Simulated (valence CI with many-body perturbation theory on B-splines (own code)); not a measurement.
**E1 transitions of Cf⁸³⁺**

Method: relativistic CI+MBPT: five valence electrons over a frozen Dirac-Fock core [Ne], a basis of 11 s, 11 p, 10 d, 8 f, 5 g, 2 h functions for each j, with the one-electron correlation potential Σ1 (screened to all orders), the two-electron term Σ2, the three-electron term Σ3, Breit, model QED; selected single and double excitations, second order for the rest, scaled by the run's own slope (own B-spline code, finite nucleus).

No measured spectrum was set against this ion. As an estimate, large intervals hold to a few tenths of a per cent, small ones and those within an open d or f shell to about a per cent. Among the levels kept, up to 3400 cm⁻¹ of a level comes from second order outside the variational space, and about a tenth of that is noise between levels of different J, which matters for small intervals.

Lines 101 to 150 of 596 in falling wavelength, among levels below 32234 × 10³ cm⁻¹, chosen from the strongest by gf and those to the six lowest levels. Wavelengths and rates use the calculated energies. Electric multipoles are in the length gauge, E1 and E2 with the static RPA response of the core. Weak lines are less certain than strong ones. Lines between different terms over intervals too small for the method are left out, as are lines whose strength nearly cancels. The highest levels of a list are the least certain.

Levels are named by their leading jj configuration (3d3/2^4 stands for four electrons in 3d with j = 3/2), which in mixed levels can hold well under half, so a name can repeat and another be missing. Letters in brackets count levels of one name in rising energy.

```csv
λ vac (nm),Upper,Lower,A (s⁻¹),log gf,Branch %
1.967,(3s^2 3p3/2 3d3/2 3d5/2) J=3/2 [a],(3s^2 3p3/2^2 3d3/2) J=1/2,3.68e+11,-1.07,0.6
1.967,(3s^2 3p3/2 3d3/2 3d5/2) J=9/2 [a],(3s^2 3p3/2^2 3d3/2) J=7/2,2.02e+11,-0.93,0.4
1.962,(3s^2 3p1/2 3p3/2 3d5/2) J=5/2 [a],(3s^2 3p1/2 3p3/2^2) J=5/2,5.64e+11,-0.71,61.8
1.961,(3s 3p1/2^2 3p3/2 3d5/2) J=3/2 [a],(3s^2 3p1/2 3p3/2 3d3/2) J=3/2 [a],3.63e+11,-1.08,11.4
1.954,(3s^2 3p1/2 3d3/2 3d5/2) J=7/2 [a],(3s^2 3p1/2 3p3/2 3d3/2) J=7/2,2.81e+11,-0.89,11.7
1.951,(3s^2 3p3/2 3d3/2 3d5/2) J=3/2 [a],(3s^2 3p3/2^2 3d3/2) J=3/2 [a],3.36e+11,-1.12,0.6
1.949,(3s 3p1/2^2 3d5/2^2) J=7/2,(3s^2 3p1/2 3d3/2 3d5/2) J=5/2 [a],8.23e+11,-0.43,32.4
1.946,(3s 3p1/2^2 3d5/2^2) J=3/2,(3s 3p1/2^2 3p3/2 3d5/2) J=3/2 [b],3.97e+11,-1.05,14.0
1.946,(3s 3p1/2^2 3d3/2 3d5/2) J=3/2 [b],(3s 3p1/2^2 3p3/2 3d3/2) J=1/2 [b],3.46e+11,-1.10,23.5
1.945,(3s 3p1/2^2 3d3/2 3d5/2) J=7/2 [a],(3s 3p1/2^2 3p3/2 3d3/2) J=7/2,1.28e+11,-1.23,9.9
1.944,(3s^2 3p1/2 3d3/2 3d5/2) J=5/2 [c],(3s^2 3p1/2 3p3/2 3d3/2) J=3/2 [c],1.22e+12,-0.38,1.7
1.940,(3s^2 3p3/2 3d3/2 3d5/2) J=1/2 [a],(3s^2 3p3/2^2 3d3/2) J=1/2,5.56e+11,-1.20,0.8
1.940,(3s 3p1/2 3p3/2^2 3d5/2) J=3/2 [b],(3s 3p1/2 3p3/2^3) J=5/2,6.67e+11,-0.82,5.3
1.936,(3s 3p1/2^2 3d5/2^2) J=9/2,(3s 3p1/2^2 3p3/2 3d5/2) J=7/2 [a],1.26e+12,-0.15,51.8
1.934,(3s 3p1/2^2 3d5/2^2) J=3/2,(3s 3p1/2^2 3p3/2 3d5/2) J=1/2,5.83e+11,-0.88,20.5
1.931,(3s^2 3p1/2 3p3/2 3d5/2) J=3/2 [a],(3s^2 3p1/2 3p3/2^2) J=3/2,8.27e+11,-0.73,75.7
1.930,(3s^2 3p1/2 3d5/2^2) J=5/2,(3s^2 3p1/2 3p3/2 3d5/2) J=7/2 [b],3.77e+11,-0.90,13.1
1.928,(3s 3p1/2 3p3/2^2 3d5/2) J=3/2 [c],(3s 3p1/2 3p3/2^3) J=1/2,3.66e+11,-1.09,3.2
1.928,(3s^2 3p3/2 3d3/2 3d5/2) J=5/2 [b],(3s^2 3p3/2^2 3d3/2) J=5/2,5.01e+11,-0.78,1.0
1.924,(3s^2 3p3/2 3d3/2 3d5/2) J=1/2 [a],(3s^2 3p3/2^2 3d3/2) J=3/2 [a],4.85e+11,-1.27,0.7
1.924,(3s 3p1/2^2 3d3/2 3d5/2) J=5/2 [b],(3s 3p1/2^2 3p3/2 3d3/2) J=3/2 [b],5.93e+11,-0.70,41.3
1.920,(3s 3p1/2^2 3d3/2 3d5/2) J=1/2,(3s 3p1/2^2 3p3/2 3d3/2) J=1/2 [b],8.61e+11,-1.02,55.4
1.916,(3s^2 3p1/2 3p3/2 3d5/2) J=5/2 [a],(3s^2 3p1/2 3p3/2^2) J=3/2,3.08e+11,-0.99,33.7
1.916,(3s^2 3p3/2 3d3/2 3d5/2) J=7/2 [b],(3s^2 3p3/2^2 3d3/2) J=7/2,9.41e+11,-0.38,2.7
1.916,(3s^2 3p1/2 3d3/2 3d5/2) J=5/2 [a],(3s^2 3p1/2 3p3/2 3d3/2) J=5/2 [a],2.31e+11,-1.12,7.7
1.915,(3s 3p1/2^2 3p3/2 3d5/2) J=5/2,(3s 3p1/2^2 3p3/2^2) J=5/2,8.82e+11,-0.54,23.8
1.915,(3s 3p1/2 3p3/2^2 3d5/2) J=5/2 [a],(3s 3p1/2 3p3/2^3) J=3/2 [a],3.05e+11,-1.00,3.2
1.915,(3s^2 3p3/2 3d3/2 3d5/2) J=3/2 [a],(3s^2 3p3/2^2 3d3/2) J=5/2,2.52e+11,-1.26,0.4
1.915,(3s 3p1/2 3p3/2^2 3d5/2) J=1/2 [c],(3s 3p1/2 3p3/2^3) J=3/2 [b],7.75e+11,-1.07,5.0
1.914,(3s 3p1/2^2 3d3/2 3d5/2) J=7/2 [b],(3s^2 3p1/2 3d3/2^2) J=5/2,5.48e+11,-0.62,37.7
1.914,(3s^2 3p3/2 3d3/2 3d5/2) J=3/2 [b],(3s^2 3p3/2^2 3d3/2) J=3/2 [b],1.04e+12,-0.64,2.4
1.913,(3s^2 3p1/2^2 3d5/2) J=5/2,(3s^2 3p1/2^2 3p3/2) J=3/2,1.27e+12,-0.38,100.0
1.908,(3s^2 3p1/2 3p3/2 3d5/2) J=3/2 [b],(3s^2 3p1/2 3p3/2^2) J=1/2,1.26e+12,-0.56,79.8
1.907,(3s^2 3p1/2 3d3/2 3d5/2) J=5/2 [b],(3s^2 3p1/2 3p3/2 3d3/2) J=3/2 [b],1.02e+12,-0.48,22.1
1.906,(3s^2 3p1/2 3d3/2 3d5/2) J=3/2 [b],(3s^2 3p1/2 3p3/2 3d3/2) J=3/2 [c],3.14e+11,-1.17,0.4
1.906,(3s^2 3p3/2 3d3/2 3d5/2) J=5/2 [b],(3s^2 3p3/2^2 3d3/2) J=7/2,1.62e+11,-1.28,0.3
1.905,(3s^2 3p1/2 3d3/2 3d5/2) J=7/2 [a],(3s^2 3p1/2 3p3/2 3d3/2) J=5/2 [a],1.06e+12,-0.34,43.9
1.904,(3s^2 3p1/2 3d5/2^2) J=7/2,(3s^2 3p1/2 3p3/2 3d5/2) J=5/2 [a],1.33e+11,-1.24,4.5
1.902,(3s 3p1/2^2 3d5/2^2) J=7/2,(3s 3p1/2^2 3p3/2 3d5/2) J=7/2 [b],5.77e+11,-0.60,22.7
1.901,(3s 3p1/2 3p3/2^2 3d5/2) J=1/2 [c],(3s 3p1/2 3p3/2^3) J=1/2,9.26e+11,-1.00,6.0
1.900,(3s^2 3p1/2 3d3/2 3d5/2) J=9/2,(3s^2 3p1/2 3p3/2 3d3/2) J=7/2,1.33e+12,-0.14,97.3
1.897,(3s 3p1/2^2 3p3/2 3d5/2) J=1/2,(3s 3p1/2^2 3p3/2^2) J=1/2,1.23e+12,-0.88,75.8
1.897,(3s^2 3p1/2 3p3/2 3d5/2) J=1/2,(3s^2 3p1/2 3p3/2^2) J=1/2,1.63e+12,-0.75,78.8
1.896,(3s 3p1/2^2 3d3/2 3d5/2) J=7/2 [a],(3s 3p1/2^2 3p3/2 3d3/2) J=5/2 [a],1.01e+12,-0.36,78.2
1.896,(3s^2 3p1/2 3p3/2 3d5/2) J=5/2 [b],(3s^2 3p1/2 3p3/2^2) J=5/2,4.75e+11,-0.81,17.5
1.892,(3s^2 3p3/2 3d3/2 3d5/2) J=3/2 [c],(3s^2 3p3/2^2 3d3/2) J=3/2 [b],4.76e+11,-0.99,0.6
1.892,(3s^2 3p1/2 3d3/2 3d5/2) J=3/2 [a],(3s^2 3p1/2 3p3/2 3d3/2) J=3/2 [b],7.33e+11,-0.80,32.0
1.892,(3s 3p1/2^2 3d5/2^2) J=5/2,(3s 3p1/2^2 3p3/2 3d5/2) J=3/2 [a],2.77e+11,-1.05,10.1
1.889,(3s 3p1/2^2 3d3/2 3d5/2) J=5/2 [a],(3s 3p1/2^2 3p3/2 3d3/2) J=3/2 [a],1.03e+12,-0.48,75.6
1.888,(3s^2 3p1/2 3d3/2 3d5/2) J=3/2 [b],(3s^2 3p1/2 3p3/2 3d3/2) J=1/2 [b],9.82e+11,-0.68,1.4
```

Cost: the run behind this needed 2.7 min of wall time on one thread of Arm Neoverse V1. The host was shared with other jobs.
